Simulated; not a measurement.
Compare A (`N[SiH]1[SiH2]CS1`) with its isomer B (`C[Si@@H]1S[Si@@H]1N`).

Isolated molecules relaxed with PBE0-D4/def2-TZVP; ΔE leaves out vibrations. CBS: MP2 limit from def2 TZ/QZ plus the TZ coupled-cluster correction, frozen cores. Functionals use def2-TZVPP. B3LYP here is the variant with VWN-RPA as its local correlation; programs differ in this. One conformer a species, not always the lowest.

(1) Which is lower in electronic energy at CCSD(T)/CBS, and by how much? (Best estimate.)

(2) Give E(B) − E(A) in kcal/mol with ωB97M-V, B3LYP-D4, B2PLYP, B3LYP, r2SCAN-D4, PBE-D4, HF/def2-TZVPP. (Estimate.)

Largest T1 diagnostic: 0.013.

Answers

(1) The program gave: B, by 18.0 kcal/mol.

(2) The calculation gave: ωB97M-V -17.9, B3LYP-D4 -17.5, B2PLYP -18.4, B3LYP -18.3, r2SCAN-D4 -20.3, PBE-D4 -18.3, HF/def2-TZVPP -17.3. None reverses the order clearly.

The D4 term adds +0.8 kcal/mol with B3LYP and +0.3 kcal/mol with PBE0; it sums over pairs of atoms, weighted by their polarisabilities, and B3LYP, whose exchange is more repulsive, gets the larger term.

Wall-clock times of runs on species here (12 atoms): PBE-D4/def2-TZVPP single point (2 runs), 2.8 to 3 s each; CCSD(T)/def2-TZVPP single point (2 runs), 3 to 3.1 min each. They ran on 4 threads of Arm Neoverse V2. The hosts were shared, and the program was a development build.
